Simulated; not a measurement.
Values are calculated unless marked as measured or tabulated.
The berkelium ion Bk3+, configuration [Rn] 5f8. Code: a radial shooting solver on a logarithmic mesh with Libxc functionals. Model: scalar-relativistic Kohn-Sham, PBEsol, spin-unpolarised, spherical densities, finite nucleus; Fermi nuclear charge, rms radius 5.82 fm (estimated from 0.836 A^(1/3) + 0.57 fm).

Normalised radial functions P(r) = r R(r), r in bohr:

```
   r/bohr * 5d, o 6p (the largest magnitude, 1.3, reaches the edge; | marks zero, & curves that meet)
 0.002235                             &
 0.002981                             &
 0.004008                             &
 0.005345                             *o
 0.007187                             *o
 0.009585                             * o
  0.01289                             |*o
  0.01719                             |* o
  0.02311                             | * o
  0.03107                             |   &
  0.04144                             | o   *
  0.05572                             o        *
  0.07431                          o  |          *
  0.09991                        o    |         *
   0.1333                          o  |  *
   0.1792                     *       |  o
   0.2389              *              |      o
   0.3213                  *          |  o
   0.4285                       o     |     *
   0.5761                   o         |                      *
   0.7684                           o |                          *
    1.033                             |           o      *
    1.389                             |       *          o
    1.852                             | *             o
    2.491                             *        o
    3.322                             *  o
    4.466                             *o
```

5d: eigenvalue -150.67 eV, 2 radial nodes at r = 0.145, 0.392 bohr, <r> = 0.788 bohr, 90 % of the charge inside 1.14 bohr. 6p: eigenvalue -50.629 eV, 4 radial nodes at r = 0.0554, 0.157, 0.359, 0.801 bohr, <r> = 1.62 bohr, 90 % of the charge inside 2.33 bohr.

The run behind this took 0.19 s of wall time on one thread (processor not recorded).
